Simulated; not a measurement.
Values are calculated unless marked as measured or tabulated.
All-electron atom: V3+ in [Ar] 4f2 (not the ground configuration). Code: a radial shooting solver on a logarithmic mesh with Libxc functionals. Model: scalar-relativistic Kohn-Sham, exchange-only PBE, spin-polarised, spherical densities, point nucleus; open shells are filled with parallel spins first.

Normalised radial functions P(r) = r R(r), r in bohr:

r	2p up	3p down
0.009822	0.0339	0.0132
0.01289	0.0558	0.0218
0.01692	0.0912	0.0356
0.02239	0.1491	0.0581
0.02939	0.2363	0.0919
0.03858	0.3659	0.1420
0.05063	0.5502	0.2125
0.06646	0.7964	0.3051
0.08794	1.1073	0.4174
0.1154	1.4319	0.5238
0.1515	1.7115	0.5893
0.1989	1.8523	0.5582
0.261	1.7692	0.3742
0.3454	1.4323	0.0042
0.4533	0.9544	-0.4691
0.595	0.4960	-0.9035
0.781	0.1886	-1.1170
1.025	0.0479	-1.0134
1.346	0.0073	-0.6837
1.78	0.0005	-0.3251
2.337	0.0000	-0.1057
3.068	0.0000	-0.0205
4.026	0.0000	-0.0021
5.285	0.0000	-0.0001
6.993	0.0000	0.0000
9.179	0.0000	0.0000
12.05	0.0000	0.0000

2p up: eigenvalue -567.13 eV, 0 radial nodes, <r> = 0.274 bohr, 90 % of the charge inside 0.450 bohr. 3p down: eigenvalue -99.232 eV, 1 radial node at r = 0.346 bohr, <r> = 0.945 bohr, 90 % of the charge inside 1.43 bohr.

Time and hardware: the run behind this needed 0.16 s of wall time on one thread (processor not recorded).
